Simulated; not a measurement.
Problem. Po2+, 82 electrons, occupied as [Hg] 6p2. All-electron calculation, non-relativistic Kohn-Sham, Wu-Cohen GGA, spin-polarised, spherical densities, point nucleus; open shells are filled with parallel spins first (spin-orbit coupling, left out, can overturn this in heavy ions); relativity is left out, which matters for an element this heavy. Program: a radial shooting solver on a logarithmic mesh with Libxc functionals. Some entries of the table are withheld. Estimate them.

| orbital | occ. | eigenvalue (eV) | <r> (bohr) | r(max) (bohr) |
|---|---|---|---|---|
| 1s up | 1 | -83088.64 | 0.01802 | 0.01196 |
| 1s down | 1 | -83088.61 | 0.01802 | 0.01196 |
| 2s up | 1 | -14100.10 | 0.07568 | 0.06488 |
| 2s down | 1 | -14100.08 | 0.07568 | 0.06488 |
| 2p up | 3 | -13593.98 | 0.06389 | 0.05027 |
| 2p down | 3 | -13593.96 | 0.06389 | 0.05027 |
| 3s up | 1 | -3414.893 | 0.1900 | 0.1765 |
| 3s down | 1 | -3414.872 | 0.1900 | 0.1765 |
| 3p up | 3 | -3172.374 | 0.1806 | 0.1657 |
| 3p down | 3 | -3172.349 | 0.1806 | 0.1657 |
| 3d up | 5 | -2718.966 | 0.1572 | 0.1298 |
| 3d down | 5 | -2718.942 | 0.1572 | 0.1298 |
| 4s up | 1 | -792.4030 | 0.4132 | 0.3902 |
| 4s down | 1 | -792.3621 | 0.4132 | 0.3902 |
| 4p up | 3 | -684.7670 | 0.4150 | 0.3881 |
| 4p down | 3 | -684.7233 | 0.4150 | 0.3881 |
| 4d up | 5 | -485.4216 | 0.4172 | 0.3781 |
| 4d down | 5 | -485.3757 | 0.4172 | 0.3781 |
| 4f up | 7 | -213.8064 | 0.4203 | 0.3303 |
| 4f down | 7 | -213.7574 | 0.4203 | 0.3303 |
| 5s up | 1 | -154.7599 | 0.9020 | 0.8377 |
| 5s down | 1 | -154.6375 | 0.9017 | 0.8378 |
| 5p up | 3 | -117.3692 | 0.9604 | 0.8763 |
| 5p down | 3 | -117.2313 | 0.9596 | 0.8764 |
| 5d up | 5 | -55.5431 | 1.154 | 0.9911 |
| 5d down | 5 | -55.2702 | 1.149 | 0.9904 |
| 6s up | 1 | -30.1472 | 2.198 | 1.978 |
| 6s down | 1 | -28.6213 | 2.182 | 1.957 |
| 6p up | 2 | (1) | 2.529 | (2) |
| 6p down | 0 | (3) | 2.533 | (4) |
| 7s up | 0 | -9.8865 | 4.841 | (5) |

Solution. 
(1) 6p up eigenvalue (eV): -21.6948
(2) 6p up r(max) (bohr): 2.250
(3) 6p down eigenvalue (eV): -20.0344
(4) 6p down r(max) (bohr): 2.227
(5) 7s up r(max) (bohr): 4.596

Time and hardware: the calculation behind this took 0.29 s on one thread (processor not recorded).
